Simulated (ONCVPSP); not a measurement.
**Ni (Z = 28): excitation energies, all-electron against ONCV**

```
Element                 : nickel (Ni)
Generator               : ONCVPSP 4.0.1
Type                    : optimised norm-conserving Vanderbilt (ONCV)
Functional              : PBE
Relativity              : scalar-relativistic
Frozen core             : [Ne]
Valence charge          : 18
Reference configuration : 3s2 3p6 3d9 4s1
Partial waves           : 3s+4s: rc 1.35 bohr, ncon 4, nbas 9, qcut 11.6 1/bohr, 2 projectors; 3p: rc 1.00 bohr, ncon 4, nbas 9, qcut 16.4 1/bohr, 2 projectors, debl 2.4 Ha; 3d: rc 1.55 bohr, ncon 4, nbas 8, qcut 8.8 1/bohr, 3 projectors, debl 2.9 Ha
Local potential         : polynomial inside 0.75 bohr (lpopt 5, dvloc0 -1 Ha)
Core correction         : Teter function, fcfact 2.25, rcfact 1.15
```

In the p channel the program set the typed energies aside and used -2.443, 0.250 Ha.

Energies are relative to the spin-unpolarised reference configuration 3s2 3p6 3d9 4s1; without spin polarisation the order of configurations can differ from experiment. Not all tests gave a result: 1 of 4 tests not solved or not reliable.

```json
{"valence configuration": "3s2 3p6 3d8 4s2", "charge": "0", "ΔE all-electron (eV)": "1.597", "error AE − PS (meV)": "+47"}
{"valence configuration": "3s2 3p6 3d8 4s1", "charge": "+1", "ΔE all-electron (eV)": "10.919", "error AE − PS (meV)": "+27"}
{"valence configuration": "3s2 3p6 3d8 4s0", "charge": "+2", "ΔE all-electron (eV)": "28.270", "error AE − PS (meV)": "+6.2"}
```

Note: ghosts flagged at negative energy: d at -28871.6 eV; GHOST(+) flags only above 600 eV. A true bound ghost makes a file unfit for plane-wave use.

Timing: the ONCVPSP run behind this took 6.2 s of wall time on one thread (processor not recorded).
